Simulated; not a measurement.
Reaction (substitution at a C–C bond): `BCCCCl` + CH₃OH → `COCCCl` + `BC`

Gas-phase electronic energies from the program, PBE0-D4/def2-TZVP geometries. CCSD(T)/CBS adds triple-zeta CCSD(T) − MP2 to the extrapolated MP2 energy (def2 sets, frozen cores). This one scheme is used for every species. DFT in def2-TZVPP. B3LYP here is the variant with VWN-RPA as its local correlation; programs differ in this. One conformer a species, not always the lowest.

| level | ΔE (kcal/mol) | difference from CCSD(T)/CBS |
| --- | --- | --- |
| PBE-D4 | 6.5 | -0.9 |
| r2SCAN-D4 | 5.9 | -1.5 |
| PBE0-D4 | 7.0 | -0.4 |
| B3LYP-D4 | 5.6 | -1.8 |
| ωB97X-V | 5.9 | -1.5 |
| ωB97M-V | 6.5 | -0.9 |
| B2PLYP | 5.8 | -1.6 |
| PBE | 6.1 | -1.3 |
| r2SCAN | 5.8 | -1.6 |
| PBE0 | 6.7 | -0.7 |
| B3LYP | 5.0 | -2.4 |
| HF/def2-TZVPP | 4.4 | -3.0 |
| MP2/def2-TZVPP | 7.7 | 0.3 |
| SCS-MP2/def2-TZVPP | 6.7 | -0.7 |
| CCSD/def2-TZVPP | 6.5 | -0.9 |
| CCSD(T)/def2-TZVPP | 6.5 | -0.9 |
| HF/def2-QZVPP | 4.5 | -2.9 |
| MP2/def2-QZVPP | 8.2 | 0.8 |
| SCS-MP2/def2-QZVPP | 7.2 | -0.2 |
| HF/CBS(def2) | 4.5 | -2.9 |
| MP2/CBS(def2) | 8.6 | 1.2 |
| CCSD/CBS(def2) | 7.4 | 0.0 |
| CCSD(T)/CBS | 7.4 | 0 |

Largest T1 diagnostic among the species: 0.010.

In def2-TZVPP, CCSD(T) changes the Hartree–Fock value by +2.1 kcal/mol (the triples alone add +0.0 kcal/mol) and MP2 changes it by +3.3 kcal/mol.

CCSD(T)/CBS has its own doubt, a few kJ/mol and more with outer-core shells, so smaller differences from it don't rank the levels.

Wall-clock times of runs on species here (6 to 13 atoms): PBE-D4/def2-TZVPP single point (4 runs), 1.4 to 2.8 s each; r2SCAN-D4/def2-TZVPP single point (4 runs), 1.9 to 5.5 s each; PBE0-D4/def2-TZVP relaxation (4 runs), 6 to 33 s each; CCSD(T)/def2-TZVPP single point (4 runs), 6.5 s to 3.7 min each. They ran on 2 to 4 threads of Arm Neoverse V1 or Arm Neoverse V2 (where recorded). Some hosts were shared, so the times are rough. The program was a development build.
